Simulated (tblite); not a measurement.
Compound: C₆H₁₄Si₃.
SMILES with atom numbers: `[CH:1]#[C:2][C@@H:3]1[SiH2:4][CH2:5][SiH2:6][C@H:7]([CH3:8])[SiH2:9]1` (hydrogens: H10 on C1; H11 on C3; H12, H13 on Si4; H14, H15 on C5; H16, H17 on Si6; H18 on C7; H19, H20, H21 on C8; H22, H23 on Si9)

Computed geometry: GFN2-xTB, gas phase.

Give the optimised bond lengths and angles.

```csv
bond,length (Å)
C1≡C2,1.199
C2–C3,1.438
C3–Si4,1.914
Si4–C5,1.897
C5–Si6,1.900
Si6–C7,1.907
C7–C8,1.530
C7–Si9,1.905
C3–Si9,1.914
C1–H10,1.049
C3–H11,1.094
Si4–H12,1.470
Si4–H13,1.471
C5–H14,1.088
C5–H15,1.090
Si6–H16,1.471
Si6–H17,1.473
C7–H18,1.094
"C8–H19, C8–H20, C8–H21",1.089
Si9–H22,1.471
Si9–H23,1.472
```

Bonds in one row agree within 0.01 Å and their mean is given. A selection of angles:
```csv
angle,degrees
C2–C1–H10,179.2
C1–C2–C3,178.8
C2–C3–Si4,109.6
C2–C3–Si9,110.6
C2–C3–H11,107.8
Si4–C3–Si9,113.3
Si4–C3–H11,107.9
Si9–C3–H11,107.5
C3–Si4–C5,108.8
C3–Si4–H12,108.3
C3–Si4–H13,109.2
C5–Si4–H12,110.5
C5–Si4–H13,110.7
H12–Si4–H13,109.2
Si4–C5–Si6,113.9
Si4–C5–H14,109.2
Si4–C5–H15,109.0
Si6–C5–H14,109.1
Si6–C5–H15,109.3
H14–C5–H15,106.1
C5–Si6–C7,109.4
C5–Si6–H16,109.8
C5–Si6–H17,110.1
C7–Si6–H16,109.4
C7–Si6–H17,109.6
H16–Si6–H17,108.6
Si6–C7–C8,111.1
Si6–C7–Si9,112.6
Si6–C7–H18,107.1
C8–C7–Si9,111.4
C8–C7–H18,107.6
Si9–C7–H18,106.8
C7–C8–H19,110.9
H19–C8–H20,107.7
C7–Si9–H22,109.9
C7–Si9–H23,110.1
C3–Si9–C7,110.9
C3–Si9–H22,107.8
C3–Si9–H23,109.0
H22–Si9–H23,109.1
```

Dihedral angles: C2–C3–Si4–C5 -70° (synclinal); C3–Si4–C5–Si6 -56° (synclinal); Si4–C5–Si6–C7 57° (synclinal); C5–Si6–C7–C8 71° (synclinal); Si6–C7–Si9–C3 53° (synclinal); C2–C3–Si9–C7 70° (synclinal).

Si6 (SiH2 silicon) is tetrahedral (angles from 108.6° to 110.1°). Si9 (SiH2 silicon) is tetrahedral (angles from 107.8° to 110.9°). Of the pairs four or more bonds apart, C2···H19 is among the closest relative to their van der Waals radii: 2.79 Å, 96 % of the sum of Bondi's values. The C–C distances run from 1.199 Å (C1≡C2, drawn triple) to 1.530 Å (C7–C8, drawn single), a spread of 0.331 Å. Si4 (SiH2 silicon) is tetrahedral (angles from 108.3° to 110.7°). The 6-membered ring C3–Si4–C5–Si6–C7–Si9 has internal angles of 108.8° to 113.9°; it is puckered, 0.28 Å rms from its mean plane, widest ring torsion 57°.

Point group: C1 (no symmetry element, even within 0.4 Å). Its GFN2-xTB frequencies are all real (lowest 51 cm⁻¹). One conformer, not necessarily the lowest.

Wall time of the runs with 23 atoms in the input: GFN2-xTB geometry optimisation, 1.1 s; GFN2-xTB harmonic vibrations run, 2.6 s. They ran on one thread of Arm Neoverse N1. The times give a sense of scale, and aren't a controlled comparison. The hosts were shared with other jobs, which can slow a run.
